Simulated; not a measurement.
Reactions of C2H5AlO, SMILES `[CH3][AlH][CH]=O`.

Program: an electronic-structure code. Geometries: PBE0-D4/def2-TZVP. ΔE: electronic, gas phase. CCSD(T)/CBS is the MP2 limit (def2-TZVPP, def2-QZVPP) plus CCSD(T) − MP2 in def2-TZVPP, frozen cores. This one scheme is used for every species. DFT in def2-TZVPP. Elements past krypton have def2 core potentials. For Te outer-core shells are correlated without core-valence functions, which leaves a few kJ/mol of doubt a bond. One conformer a species, not always the lowest.

| reaction | ωB97X-V (kcal/mol) | LDA (SPW92) (kcal/mol) | revPBE-D4 (kcal/mol) | CCSD(T)/def2-SVP (kcal/mol) | CCSD(T)/CBS(def2) (kcal/mol) |
| --- | --- | --- | --- | --- | --- |
| `[CH3][AlH][CH]=O` + `C[SiH2]N` → `[CH3][AlH][NH][SiH2]C` + `C=O` | -30.3 | -29.4 | -29.1 | -33.8 | -31.2 |
| `[CH3][AlH][CH]=O` + `NC[SiH3]` → `[CH3][AlH][NH]C[SiH3]` + `C=O` | -27.5 | -28.2 | -27.1 | -30.6 | -28.3 |
| `[CH3][AlH][CH]=O` + `BO` → `B[O][AlH][CH3]` + `C=O` | -38.4 | -36.3 | -35.4 | -39.3 | -38.7 |
| `[CH3][AlH][CH]=O` + H–F → `O=CF` + `[CH3][AlH2]` | -9.3 | -11.4 | -8.1 | -12.4 | -4.3 |
| `[CH3][AlH][CH]=O` → `C[CH]1[O][AlH]1` | -1.3 | -10.8 | -2.1 | 1.8 | -2.3 |
| `[CH3][AlH][CH]=O` + H₂Te → `[CH3][AlH][TeH]` + `C=O` | -33.8 | -33.9 | -33.8 | -35.3 | -35.7 |

Largest T1 diagnostic: 0.016, for `C[CH]1[O][AlH]1`.

Wall times of runs on species here (2 to 15 atoms): revPBE-D4/def2-TZVPP single point (14 runs), 0.15 to 2.5 s each; PBE0-D4/def2-TZVP vibrational analysis (14 runs), 1.2 s to 2.4 min each. They ran on 2 to 4 threads of various Arm Neoverse and Intel Xeon processors (where recorded). Some hosts were shared with other jobs. The program was a development build.
